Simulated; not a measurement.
Reaction (substitution at a C–C bond): `C=Cc1ccccc1` + `BO` → `BOC=C` + `c1ccccc1`

Calculated with an electronic-structure code (gas phase, PBE0-D4/def2-TZVP geometries, no zero-point term in ΔE). CCSD(T)/CBS adds triple-zeta CCSD(T) − MP2 to the extrapolated MP2 energy (def2 sets, frozen cores). This one scheme is used for every species. Functionals use def2-TZVPP. B3LYP here is the variant with VWN-RPA as its local correlation; programs differ in this. HSE06 is defined as in plane-wave codes. One conformer a species, not always the lowest.

`C=Cc1ccccc1`:

```xyz
16

C     0.642    1.046    2.582
C    -0.073    1.215    1.473
C    -0.094    0.352    0.292
C     0.672   -0.812    0.185
C     0.616   -1.594   -0.954
C    -0.205   -1.233   -2.015
C    -0.971   -0.082   -1.925
C    -0.913    0.700   -0.782
H     1.313    0.207    2.723
H     0.575    1.756    3.397
H    -0.724    2.085    1.409
H     1.318   -1.110    1.002
H     1.218   -2.493   -1.017
H    -0.246   -1.849   -2.906
H    -1.615    0.210   -2.746
H    -1.514    1.601   -0.715
```

`BO`:

```xyz
5

B    -0.272   -0.101    0.305
O     0.592   -0.332   -0.703
H    -0.776   -1.059    0.814
H    -0.512    1.022    0.661
H     0.968    0.469   -1.077
```

`BOC=C`:

Z-matrix (Å, degrees):
```
B
O 1 1.350
H 1 1.193 2 116.7
H 1 1.201 2 119.8 3 -180.0
C 2 1.366 1 122.1 3 -180.0
C 5 1.321 2 121.5 1 -179.9
H 5 1.087 2 114.8 1 0.1
H 6 1.081 5 119.7 2 -180.0
H 6 1.083 5 121.3 2 0.0
```

`c1ccccc1`:

Cartesian coordinates in Å:
```
C -0.083 -1.148 0.774
C 0.216 0.069 1.369
C 0.299 1.218 0.594
C 0.083 1.148 -0.774
C -0.216 -0.069 -1.369
C -0.299 -1.218 -0.594
H -0.148 -2.045 1.380
H 0.385 0.124 2.438
H 0.533 2.169 1.059
H 0.148 2.045 -1.380
H -0.385 -0.124 -2.438
H -0.533 -2.169 -1.059
```

```json
{"level": "PBE-D4", "ΔE (kJ/mol)": "49.0"}
{"level": "B2PLYP", "ΔE (kJ/mol)": "46.0"}
{"level": "revPBE", "ΔE (kJ/mol)": "42.2"}
{"level": "B3LYP", "ΔE (kJ/mol)": "39.2"}
{"level": "HSE06", "ΔE (kJ/mol)": "45.7"}
{"level": "CCSD(T)/def2-SVP", "ΔE (kJ/mol)": "50.9"}
{"level": "HF/def2-TZVPP", "ΔE (kJ/mol)": "33.8"}
{"level": "MP2/def2-TZVPP", "ΔE (kJ/mol)": "60.6"}
```

(1) What does CCSD(T)/CBS give? (Best estimate.)

Largest T1 diagnostic among the species: 0.014.

Results:

(1) The program gave: +51.8 kJ/mol. The listed levels differ from it by -2.8, -5.8, -9.6, -12.6, -6.1, -0.9, -18.0, 8.8 kJ/mol.

Leaving LDA and LC-ωPBE aside and taking each functional with its dispersion term where it has one, the values, not all of them listed here, spread over 10.1 kJ/mol, from CAM-B3LYP-D4 to revPBE-D4. LDA lies +3.0 kJ/mol from PBE without D4. The D4 term adds +7.4 kJ/mol with B3LYP and +4.4 kJ/mol with PBE0; it sums over pairs of atoms, weighted by their polarisabilities, and B3LYP, whose exchange is more repulsive, gets the larger term.

CCSD(T)/CBS has its own doubt, a few kJ/mol and more with outer-core shells, so smaller differences from it don't rank the levels.

Wall times of runs on species here (5 to 16 atoms): PBE0-D4/def2-TZVPP single point (4 runs), 0.65 to 2.9 s each on 2 to 4 threads, plus one NVIDIA H100 GPU for one of the runs; CCSD(T)/def2-SVP single point (4 runs), 0.3 to 7 s each on 2 to 4 threads, plus one NVIDIA H100 GPU for one of the runs; B3LYP-D4/def2-TZVPP single point (4 runs), 0.85 to 5 s each on 2 to 4 threads, plus one NVIDIA H100 GPU for one of the runs; CAM-B3LYP-D4/def2-TZVPP single point (4 runs), 0.75 to 4.3 s each on 2 to 4 threads, plus one NVIDIA H100 GPU for one of the runs; PBE0-D4/def2-TZVP relaxation (4 runs), 3.9 to 15 s each on 2 to 4 threads, plus one NVIDIA H100 GPU for one of the runs; PBE0-D4/def2-TZVP vibrational analysis (3 runs), 13 to 90 s each on 2 to 4 threads, plus one NVIDIA H100 GPU for one of the runs. They ran on AMD EPYC 7R13 or Arm Neoverse V1 (where recorded). Some hosts and some GPUs were shared, and the program was a development build.
